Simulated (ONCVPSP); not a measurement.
**Pseudopotential generation for Ga (Z = 31): ONCV, PBEsol, scalar-relativistic.**

ONCVPSP 4.0.1 input, shortened (lines: element, Z, core and valence counts, functional; n l f; lmax; l rc ep ncon nbas qcut; lloc lpopt rc5 dvloc0; l nproj debl; icmod fcfact rcfact), PBEsol, scalar-relativistic:

```
  Ga 31.00    3    5  -116133      upf
    1    0    2.00
    2    0    2.00
    2    1    6.00
    3    0    2.00
    3    1    6.00
    3    2   10.00
    4    0    2.00
    4    1    1.00
    3
    0    0.90    0.00    4    8   15.00
    1    1.05    0.00    3    6   14.80
    2    0.85    0.00    4    9   15.60
    3    1.05    0.04    5    8   10.50
    2    5    0.85    0.00
    0    2    1.40
    1    2    1.30
    2    0    1.70
    3    2    0.80
    0    0.00    0.00
```

All-electron outer shells of the reference configuration (PBEsol, scalar-relativistic, ld1.x):

| shell | level (eV) | outermost node (bohr) | outermost maximum (bohr) |
| --- | --- | --- | --- |
| 2s | -1261.21 | 0.07 | 0.18 |
| 2p | -1098.23 | – | 0.15 |
| 3s | -147.78 | 0.27 | 0.56 |
| 3p | -98.68 | 0.24 | 0.56 |
| 3d | -19.16 | – | 0.53 |
| 4s | -8.96 | 0.81 | 1.90 |
| 4p | -2.57 | 0.87 | 2.53 |

(1) Estimate the cutoffs (Ha) at which the residual kinetic energy of the hardest occupied pseudo-wave falls to 1 and 0.1 mHa per electron.

(2) What does a ghost test show?

(3) Which valence shell sets the plane-wave cutoff?

## Answers

(1) 112 Ha and 199 Ha.

(2) Ghosts flagged at negative energy: s at -212.6 eV, f at -343.9 eV; no localised positive-energy state flagged. A true bound ghost makes a file unfit for plane-wave use.

(3) 3d: 112 Ha for 1 mHa per electron, against 78 Ha for 3s.

Its largest configuration-test error is -84 meV (3s1 3p6 3d10 4s2 4p1). 1 of 4 tests not solved or not reliable.

The ONCVPSP run behind this needed 5.1 s (wall time) on one thread (processor not recorded).
